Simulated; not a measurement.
Calculated with an electronic-structure code (gas phase, PBE0-D4/def2-TZVP geometries, no zero-point term in ΔE). CBS: MP2 limit from def2 TZ/QZ plus the TZ coupled-cluster correction, frozen cores. DFT in def2-TZVPP. B3LYP here is the variant with VWN-RPA as its local correlation; programs differ in this. Elements past krypton have def2 core potentials. For Ga, Sn outer-core shells are correlated without core-valence functions, which leaves a few kJ/mol of doubt a bond. Scalar relativity is left out up to krypton. Each species was taken in one conformer, which may not be the lowest.

Reaction (redistribution): `B[CH2][SnH3]` + `C=[CH][Ga]([Cl])[Cl]` → `ClB[CH2][SnH3]` + `C=[CH][GaH][Cl]`

| level | ΔE (kcal/mol) |
| --- | --- |
| B3LYP-D4 | 5.5 |
| B2PLYP | 5.8 |
| MP2/def2-QZVPP | 6.0 |
| CCSD/CBS(def2) | 6.1 |

Question: What does CCSD(T)/CBS give? (An estimate is asked.)

Answer: Computed: +6.0 kcal/mol. The listed levels differ from it by -0.5, -0.2, 0.0, 0.1 kcal/mol.

Largest T1 diagnostic among the species: 0.012.

In def2-TZVPP, CCSD(T) changes the Hartree–Fock value by −1.7 kcal/mol (the triples alone add −0.1 kcal/mol) and MP2 changes it by −1.6 kcal/mol. From PBE to PBE0 (25 % exact exchange), in def2-TZVPP and without D4, ΔE moves by +0.8 kcal/mol.

CCSD(T)/CBS has its own doubt, a few kJ/mol and more with outer-core shells, so smaller differences from it don't rank the levels.

Wall-clock times of runs on species here (8 to 10 atoms): PBE0-D4/def2-TZVPP single point (4 runs), 2.9 to 4.9 s each; MP2/def2-QZVPP single point (3 runs), 18 to 23 s each; PBE0-D4/def2-TZVP relaxation (4 runs), 31 to 99 s each; PBE0-D4/def2-TZVP vibrational analysis (3 runs), 2.1 to 4.6 min each. They ran on 2 to 4 threads of Arm Neoverse V1 or Arm Neoverse V2 (where recorded). Some hosts were shared, and the program was a development build.
